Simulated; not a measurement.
Values are calculated unless marked as measured or tabulated.
The radium ion Ra+, 87 electrons, occupied as [Rn] 7s1.

Code: a radial shooting solver on a logarithmic mesh with Libxc functionals. Model: Dirac Kohn-Sham, BP86, spin-unpolarised, spherical densities, point nucleus.

Energy parts (eV):
| part | energy |
|---|---|
| total | -681718.73 |
| kinetic | 817817.73 |
| electron-nucleus | -1744146.39 |
| Hartree | 256697.78 |
| exchange-correlation | -12087.84 |

Orbitals (lengths in bohr, moments of r in powers of bohr; r(90%) holds 90 % of the orbital's charge):
| orbital | occ. | eigenvalue (eV) | r(90%) |
|---|---|---|---|
| 1s1/2 | 2 | -104040.2 | 0.0268 |
| 2s1/2 | 2 | -19103.94 | 0.0953 |
| 2p1/2 | 2 | -18391.09 | 0.0829 |
| 2p3/2 | 4 | -15313.38 | 0.0957 |
| 3s1/2 | 2 | -4742.060 | 0.232 |
| 3p1/2 | 2 | -4419.272 | 0.224 |
| 3p3/2 | 4 | -3718.693 | 0.248 |
| 3d3/2 | 4 | -3200.607 | 0.223 |
| 3d5/2 | 6 | -3055.433 | 0.229 |
| 4s1/2 | 2 | -1167.483 | 0.492 |
| 4p1/2 | 2 | -1024.267 | 0.497 |
| 4p3/2 | 4 | -845.9290 | 0.547 |
| 4d3/2 | 4 | -615.8435 | 0.561 |
| 4d5/2 | 6 | -582.7410 | 0.577 |
| 4f5/2 | 6 | -281.6660 | 0.602 |
| 4f7/2 | 8 | -273.4359 | 0.610 |
| 5s1/2 | 2 | -247.1944 | 1.04 |
| 5p1/2 | 2 | -194.0023 | 1.10 |
| 5p3/2 | 4 | -154.8693 | 1.21 |
| 5d3/2 | 4 | -77.9003 | 1.44 |
| 5d5/2 | 6 | -72.3509 | 1.48 |
| 6s1/2 | 2 | -40.5470 | 2.39 |
| 6p1/2 | 2 | -26.4817 | 2.76 |
| 6p3/2 | 4 | -20.7997 | 3.14 |
| 7s1/2 | 1 | -7.8871 | 6.12 |

The highest occupied level is 7s1/2 at -7.887 eV. Summed over all electrons, <r^2> = 78.99 bohr^2, which gives a Langevin (diamagnetic) susceptibility term of -62.6 x 10^-6 cm^3/mol. The density falls to 0.001 e/bohr^3 at r = 4.79 bohr. For comparison, the ionisation energy in NIST's Atomic Spectra Database is 10.147 eV (measured). In exact Kohn-Sham theory the highest level is minus the ionisation energy, but local and semilocal functionals leave it too shallow, through self-interaction and a potential that decays too fast; potentials with the right tail come closer.

Beside tabulated values, note that spin-unpolarised runs miss the spin-polarisation part of the exchange energy of open shells.

Run time: the run behind this took 0.22 s (wall time) on one thread (processor not recorded).
